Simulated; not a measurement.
Results of a calculation; reference values are marked as such.
Level of theory: scalar-relativistic Kohn-Sham, exchange-only LDA, spin-polarised, spherical densities, finite nucleus; open shells are filled with parallel spins first (spin-orbit coupling, left out, can overturn this in heavy ions); Fermi nuclear charge, rms radius of each element as measured or else 0.836 A^(1/3) + 0.57 fm (a radial shooting solver on a logarithmic mesh with Libxc functionals). Response by self-consistent Sternheimer equations with the Hartree and adiabatic exchange-only LDA kernel, the relativistic mass of each level held fixed and spin-orbit coupling left out. For heavy and open-shell atoms this level of theory can miss by tens of per cent. Estimate the static dipole polarisabilities of Ra ([Rn] 7s2) and Mn+ ([Ar] 3d5 4s1) and the C6 coefficients of the three pairs.

Answer. alpha = 244.3 and 27.05 bohr^3; C6 = 4805 (Ra-Ra), 765.8 (Ra-Mn+), 142.0 (Mn+-Mn+) hartree bohr^6.

Cost: of two timed runs behind this, the shorter needed 1.2 s of wall time and the longer 8.9 s, on one thread (processor not recorded).
